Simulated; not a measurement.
All-electron atom: Fl I in [Rn] 5f14 6d10 7s2 7p2 (a chosen configuration; the ground configuration is not known). Method: scalar-relativistic Kohn-Sham, PBEsol, spin-polarised, spherical densities, finite nucleus; open shells are filled with parallel spins first; Fermi nuclear charge, rms radius 6.1 fm (estimated from 0.836 A^(1/3) + 0.57 fm); computed with a radial shooting solver on a logarithmic mesh with Libxc functionals.

Unscreened Slater integrals over Kohn-Sham orbitals (eV). They are taken over the spin-up orbitals.

integral     value
F0(7p,7p)   6.9837
F2(7p,7p)   3.7152
F0(7p,7s)   8.2874
G1(7p,7s)   3.7756
F0(7p,6d)   8.7181
F2(7p,6d)   2.7403
G1(7p,6d)   1.2432
G3(7p,6d)  0.96286
F0(7p,6p)   8.9724
F2(7p,6p)   1.8486
G0(7p,6p)  0.25635
G2(7p,6p)  0.35593
F0(7s,7s)   11.247
F0(7s,6d)   12.758
G2(7s,6d)   4.3358
F0(7s,6p)   13.665
G1(7s,6p)   1.6013
F0(6d,6d)   15.843
F2(6d,6d)   8.4175
F4(6d,6d)   5.6526
F0(6d,6p)   18.120
F2(6d,6p)   8.9592
G1(6d,6p)   10.099
G3(6d,6p)   6.3824
F0(6p,6p)   22.126
F2(6p,6p)   12.132

Derived for the open shells (J is the average intra-shell exchange parameter used in DFT+U). 7p: J = F2/5 = 0.7430 eV.

Run time: the calculation behind this took 0.8 s on one thread (processor not recorded).
